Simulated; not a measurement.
Question: Valence configurations of Rn+. Method: Dirac Kohn-Sham, BLYP, spin-unpolarised, spherical densities, point nucleus; open shells fill j = l - 1/2 first; computed with a radial shooting solver on a logarithmic mesh with Libxc functionals. Order these by energy: [Xe] 4f14 5d10 6s1 6p6; [Xe] 4f14 5d10 6s1.5 6p5.5; [Hg] 6p5; [Xe] 4f14 5d9 6s2 6p6; [Xe] 4f14 5d9.5 6s2 6p5.5; [Xe] 4f13 5d10 6s2 6p6.

Answer: From the lowest, in eV above it: [Hg] 6p5 0.000; [Xe] 4f14 5d10 6s1.5 6p5.5 7.895; [Xe] 4f14 5d10 6s1 6p6 15.888; [Xe] 4f14 5d9.5 6s2 6p5.5 19.694; [Xe] 4f14 5d9 6s2 6p6 40.338; [Xe] 4f13 5d10 6s2 6p6 217.40. NIST lists [Hg] 6p5 as the ground configuration; this level of theory agrees among the configurations tried. The energies are those of spherical spin-averaged densities, not of single terms.

Timing: 6 timed runs behind this needed 0.16 to 0.19 s of wall time each (median 0.17 s), on one thread (processor not recorded).
